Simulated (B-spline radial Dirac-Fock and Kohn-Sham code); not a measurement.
# Electron momentum distribution of Rn⁷⁷⁺: Compton profiles

System: radon as Rn⁷⁷⁺ in the configuration [He] 2s2 2p5.

The computed values come from a radial B-spline solver: the impulse approximation on Dirac-Fock densities. pz is in atomic units of momentum; subshell profiles are per electron, for a selection of subshells; open shells are spread over both j values by their weights.

```
 pz   J total   J 2s1/2   J 2p1/2   J 2p3/2
9.9    0.1317    0.0206    0.0136    0.0156
 14    0.1160    0.0150    0.0131    0.0146
 21   0.08617   0.00704    0.0112    0.0118
 31   0.05108   0.00186   0.00738   0.00683
 46   0.02347  0.000734   0.00314   0.00232
 67  0.009723  0.000644  0.000871  0.000475
 98  0.003509  0.000309  0.000168  6.19e-05
140  0.001156  0.000103  3.10e-05  7.20e-06
```

Question: What is the peak value J(0), and which subshell contributes most to it?

Answer: J(0) = 0.1500. The 2s1/2 subshell gives the largest part, 38 %.

Mean momentum ⟨p⟩ by subshell (a.u.): 1s1/2 98.4, 2s1/2 35.9, 2p1/2 46.6, 2p3/2 39.1.
